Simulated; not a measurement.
Coulomb parameter of the 5f shell of the americium ion Am+ in the model configuration [Rn] 5f6.5 7s1.5, as a second difference U = [E(n + 0.5) + E(n - 0.5) - 2 E(n)] / (0.5)^2 with all orbitals relaxed. "Bare": the charge of the atom changes with n. "Screened": the 7s shell takes up the change at fixed total charge, which measures U(5f,5f) + U(7s,7s) - 2 U(5f,7s). Method: Dirac Kohn-Sham, PBE, spin-unpolarised, spherical densities, point nucleus; open shells are shared between the two j in proportion to 2j + 1; computed with a radial shooting solver on a logarithmic mesh with Libxc functionals. Estimate both.

Answer. U(bare) = 11.767 eV, U(screened by 7s) = 3.483 eV.

Time and hardware: 5 timed runs behind this needed 0.21 to 0.22 s of wall time each (median 0.22 s), on one thread (processor not recorded).
